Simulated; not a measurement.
The gradient vanishes at this geometry of Ge2H6Si2 (point group Cs).

```xyz
10

Ge     2.4151    -0.0025    -0.0220
Ge    -2.0627    -0.9106     0.0579
Si    -1.6965     1.4016    -0.0445
Si     0.0395     0.1893    -0.0085
H      3.0023     0.7273     1.1957
H      2.9794     0.6200    -1.3082
H      2.7929    -1.4896     0.0383
H     -2.5690    -1.5931     1.3470
H     -2.5919    -1.7005    -1.1587
H     -2.3092     2.7581    -0.0971
```
Charge 0, spin multiplicity 1.

Minimum or saddle, according to PBE0/def2-TZVP, restricted?

First-order saddle, 44i cm⁻¹. Harmonic wavenumbers (cm⁻¹): 44i, 64, 73, 197, 246, 353, 383, 444, 449, 479, 511, 520, 614, 663, 781, 871, 873, 885, 2098, 2102, 2148, 2158, 2164, 2191. The lowest imaginary mode moves mainly H6, H5, H7. Stepping along it and relaxing lowers the energy by 0.23 kcal/mol: the bonds are kept (that point against this one: another conformation, H–Ge–Si–Si torsions 0/108/120° against 60/108°), and the point group is then Cs (minimum). Another start of this set ends 28.3 kcal/mol lower than the final point (bonds 1 Ge–Ge, 2 Ge–H, 4 Ge–Si, 4 H–Si; Cs).
